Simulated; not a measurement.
System: C2HCl3, charge 0, singlet. C2HCl3 (1,1,2-trichloroethene, SMILES ClC=C(Cl)Cl).
B3LYP-D3(BJ)/def2-TZVP minimum from the program:
```
C
C 1 1.3292
H 2 1.0787 1 120.82
Cl 1 1.7162 2 124.31 3 -180.00
Cl 2 1.7170 3 115.14 1 180.00
Cl 1 1.7297 2 120.07 3 0.00
```

Property: enthalpy of formation at 298 K (by atomisation, with harmonic B3LYP-D3(BJ) thermal terms and the atoms' measured values of the G2/97 table; no spin-orbit terms), in kcal/mol. UHF or UKS for unpaired electrons; spin-orbit terms are left out. CBS(X,Y): correlation extrapolated as X^-3, Hartree-Fock from the larger set (Q,5: extrapolated as (X+1)exp(-9√X)). A bracket is a step between two methods taken in the basis named. The functionals are non-relativistic, so their misses hold any scalar relativity. Double hybrids freeze cores in their MP2 part. 'core' is core correlation in cc-pwCVTZ (1s frozen past Ne), 'X2C' scalar relativity in cc-pVTZ-DK, both at CCSD(T). For partners of very few electrons the exact lower level stands in for a higher one. The restricted determinant of C2HCl3 (ClC=C(Cl)Cl, singlet) is unstable towards broken spin symmetry in at least one set run.

Measured: -2.2 kcal/mol, -9.0 kJ/mol (CRC Handbook, as tabulated in the package chemicals); atomic spin-orbit terms, which the calculations lack, would raise the computed values.

**Question.** How far off this value is PBE/def2-TZVPD, in which direction, and which of these levels come nearer: r2SCAN/def2-TZVPD, B3LYP/def2-TZVPD, PBE0/def2-TZVPD, wB97M-V/def2-TZVPD, B2PLYP/def2-TZVPD, CCSD(T)/CBS(cc-pV(Q+d)Z,cc-pV(5+d)Z) + core + X2C?

**Answer.** PBE gives -30.1 kcal/mol, 27.9 kcal/mol below it. Errors of the others: r2SCAN/def2-TZVPD -8.6; B3LYP/def2-TZVPD 10.2; PBE0/def2-TZVPD -10.5; wB97M-V/def2-TZVPD -5.2; B2PLYP/def2-TZVPD 7.0; CCSD(T)/CBS(cc-pV(Q+d)Z,cc-pV(5+d)Z) + core + X2C -4.1; CCSD(T)/CBS(cc-pV(Q+d)Z,cc-pV(5+d)Z) + [CCSDT(Q) - CCSD(T)]/cc-pV(D+d)Z + core + X2C -4.7 kcal/mol. Nearer than PBE: r2SCAN/def2-TZVPD, B3LYP/def2-TZVPD, PBE0/def2-TZVPD, wB97M-V/def2-TZVPD, B2PLYP/def2-TZVPD, CCSD(T)/CBS(cc-pV(Q+d)Z,cc-pV(5+d)Z) + core + X2C, CCSD(T)/CBS(cc-pV(Q+d)Z,cc-pV(5+d)Z) + [CCSDT(Q) - CCSD(T)]/cc-pV(D+d)Z + core + X2C. Much of the highest level's distance from the tabulated value comes from the atomic spin-orbit terms left out, chiefly those of the three chlorine atoms. The tabulated value was not checked at its source and may itself be off.
